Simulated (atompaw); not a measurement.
## Building the PAW (atompaw) potential for chlorine (Cl) (PBE, scalar-relativistic).

atompaw 4.2.0.5 was run on this input:

```
Cl 17
GGA-PBE scalarrelativistic loggrid 1500 logderivrange -4 5 226
3 3 0 0 0 0
3 1 5
0 0 0
c
c
v
c
v
1
1.35 1.35 1.15 1.30
y
-0.3
n
y
0.45
n
custom polynom2 7 10 vanderbiltortho besselshape
bessel
1.35
1.10
1.35
1.35
PWSCFOUT
UPFDX 0.0125d0 UPFXMIN -7.d0 UPFZMESH 17.d0
END
```

Command:

```bash
atompaw < Cl.input > Cl.log
```

Output (summary file):

```
Completed calculations for Cl (AE)

 Exchange-correlation type: GGA, Perdew-Burke-Ernzerhof

 Radial integration grid is logarithmic
 r0 =   4.7245608E-04 h =   8.0317534E-03   n =      1500 rmax =   8.0000000E+01

 Scalar relativistic calculation

 AEatom converged in  30 iterations
   nz     =  17.00
   delta  =       4.600840740859E-17

 All Electron Orbital energies:
  n  l      occupancy      energy
  1  0      2.0000000E+00 -2.0221738E+02
  2  0      2.0000000E+00 -1.8572892E+01
  3  0      2.0000000E+00 -1.5208346E+00
  2  1      6.0000000E+00 -1.4084503E+01
  3  1      5.0000000E+00 -6.3173377E-01

 Total energy
   Total                    :     -922.86664882936452

 ---
 Completed calculations for Cl (SC)

 Exchange-correlation type: GGA, Perdew-Burke-Ernzerhof

 Radial integration grid is logarithmic
 r0 =   4.7245608E-04 h =   8.0317534E-03   n =      1500 rmax =   8.0000000E+01

 Scalar relativistic calculation

 SCatom converged in   1 iterations
   nz     =  17.00
   delta  =       3.841433747573E-17

 Valence Electron Orbital energies:
  n  l      occupancy      energy
   3  0      2.0000000E+00 -1.5208346E+00
   3  1      5.0000000E+00 -6.3173377E-01

 Total energy
   Total                    :     -922.86664883139144
   Valence                  :      -79.19778849909132

 PAW parameters:
       lmax =            1
         rc =    1.3519559918365625
        irc =          992
   rc_shape =    1.3519559918365625
    rc_vloc =    1.1512593861106477
    rc_core =    1.3091970412564662
   Vloc: truncated form - Vps(r)=A.sin(qr)/r for r<rc
   Projector type: improved polynomial pseudization + Vanderbilt ortho.
   Bessel compensation charge shape zeroed at rc

 Number of basis functions     4
 No.   n  nodes  l      Energy         Cp coeff         Occ
  1    3    2    0   -0.1520835E+01 -0.5464535E+03  0.2000000E+01
  2  999    3    0   -0.3000000E+00 -0.3300241E+03  0.0000000E+00
  3    3    1    1   -0.6317338E+00  0.6961049E+03  0.5000000E+01
  4  999    2    1    0.4500000E+00  0.2821351E+03  0.0000000E+00

 Eigenvalues of overlap operator (in the basis of projectors):
    1        2.84740798E-01
    2        1.03987522E+00
    3        1.59452086E+03
    4        1.75296735E+08

 Orbital leakage outside PAW augmentation regions
   orb  is_core?  %out_of_sphere
   1 0    T          -0.00
   2 0    T           0.07
   3 0    F          57.97
   2 1    T           0.11
   3 1    F          70.71

 Summary of PAW energies
   Total valence energy     :    -79.19777986560430
   Smooth energy            :     38.40898329076406
   One center               :   -117.60676315636836
   Smooth kinetic           :     11.11254388432896
   Vloc energy              :      2.24653384533258
   Smooth exch-corr         :     -6.34622921117391
   One-center xc            :    -49.79756804437931

  Detected negative values for pseudo core + nhat
    which may cause trouble
  Please try reducing rc_core and or adjusting compensation charge shape
```

The run took about 1 s on one core of a shared server CPU.
